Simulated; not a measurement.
Results of a calculation; reference values are marked as such.
Task: Species: Rf13+. Configuration: [Rn] 5f5 (the NIST ground configuration). Code: a radial shooting solver on a logarithmic mesh with Libxc functionals. Model: non-relativistic Kohn-Sham, LDA (Slater exchange, Perdew-Wang correlation), spin-unpolarised, spherical densities, point nucleus; relativity is left out, which matters for an element this heavy. Some entries of the table are withheld. Estimate them.

| orbital | occ. | eigenvalue (hartree) | <r> (bohr) |
|---|---|---|---|
| 1s | 2 | -4769.892 | (1) |
| 2s | 2 | -856.6706 | 0.06055 |
| 2p | 6 | -832.7120 | 0.05097 |
| 3s | 2 | -232.3594 | 0.1493 |
| 3p | 6 | -220.2896 | 0.1411 |
| 3d | 10 | -197.6611 | 0.1217 |
| 4s | 2 | (2) | 0.3116 |
| 4p | 6 | -63.94429 | 0.3090 |
| 4d | 10 | -53.01012 | 0.3011 |
| 4f | 14 | -37.68801 | 0.2804 |
| 5s | 2 | -23.00175 | 0.6106 |
| 5p | 6 | -20.51523 | 0.6262 |
| 5d | 10 | -16.01720 | 0.6627 |
| 5f | 5 | -10.32184 | 0.7485 |
| 6s | 2 | -9.49405 | 1.165 |
| 6p | 6 | -8.53550 | 1.224 |

Result: 
(1) 1s <r> (bohr): 0.01453
(2) 4s eigenvalue (hartree): -69.76475

Timing: the run behind this took 0.18 s (wall time) on one thread (processor not recorded).
